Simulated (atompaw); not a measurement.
# P (Z = 15): PAW (atompaw) pseudisation with PBE, non-relativistic reference atom.

- Element: P
- Generator: atompaw 4.2.0.5
- Type: PAW
- Functional: PBE
- Relativity: non-relativistic
- Frozen core: [Ne]
- Valence charge: 5
- Reference configuration: 3s1 3p4
- Partial waves: 3s (bound); 3s channel at -0.15 Ry; 3p (bound); 3p channel at 0.05 Ry; 3d channel at -0.1 Ry
- Local potential: ultrasoft scheme with l = 3 at -0.5 Ry, radius 1.35 bohr
- Core correction: smooth core density matched at 1.15 bohr
- Augmentation charge: sinc compensation charge, radius 1.45 bohr; PAW radius 1.90 bohr; waves and projectors: bloechl

All-electron outer shells of the reference configuration (PBE, non-relativistic, ld1.x):

```csv
shell,level (eV),outermost node (bohr),outermost maximum (bohr)
2p,-126.01,–,0.36
3s,-14.59,0.66,1.58
3p,-6.08,0.64,1.81
```

Problem. Does this generation succeed?

Solution. No. atompaw 4.2.0.5 stopped with "atompaw: The overlap operator has at least one negative eigenvalue!": the overlap operator built from these waves and projectors is not positive definite.

Run time: the atompaw run behind this lasted 0.29 s of wall time on one thread (processor not recorded).
